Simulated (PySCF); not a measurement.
Several species in one continuum solvent.

Computed with PySCF at wB97X-D/pcSseg-2, non-relativistic, each on one gas-phase PBE0-D3(BJ)/def2-TZVP geometry that isn't relaxed in the solvent. The solvent is an IEF-PCM continuum (van der Waals radii × 1.2). Specific hydrogen bonds and non-electrostatic terms are outside this model.

**Question.** Order them by E(solvent) − E(gas) in chloroform (ε = 4.711), most negative first (kcal/mol).
A. `[SH:1][CH2:2][c:3]1[cH:4][cH:5][cH:6][cH:7][cH:8]1` with H–S1–C2–C3 -54°, S1–C2–C3–C4 -73°
B. `[CH2:1]=[CH:2][O:3][CH2:4][CH3:5]` with C1–C2–O3–C4 0°, C2–O3–C4–C5 179° (ethyl vinyl ether)
C. `[CH3:1][S:2][c:3]1[cH:4][cH:5][cH:6][cH:7][cH:8]1` with C1–S2–C3–C4 -4°

**Answer.** A (-3.5), C (-3.2), B (-2.2).

```csv
SMILES,charge,ΔE (kcal/mol),polarisation term (kcal/mol),HOMO shift (eV),dipole gas (D),dipole solvent (D),atoms
SCc1ccccc1,0,-3.5,-3.8,-0.02,1.50,1.85,16
CSc1ccccc1,0,-3.2,-3.6,-0.05,1.38,1.81,16
C=COCC,0,-2.2,-2.4,-0.05,1.01,1.23,13
```

The polarisation term is half the interaction of the solute with the induced surface charges.

The pairwise dispersion term of wB97X-D wasn't added to the energies; at a given geometry it leaves orbitals and properties as they are.

Cost: 6 timed runs behind this (wB97X-D/pcSseg-2 NMR shielding; inputs of 13 to 16 atoms) needed 87 s to 3.9 min of wall time each (median 3.6 min), on 2 threads of Intel Xeon at 2.5 GHz. The hosts were shared, so the times are rough.
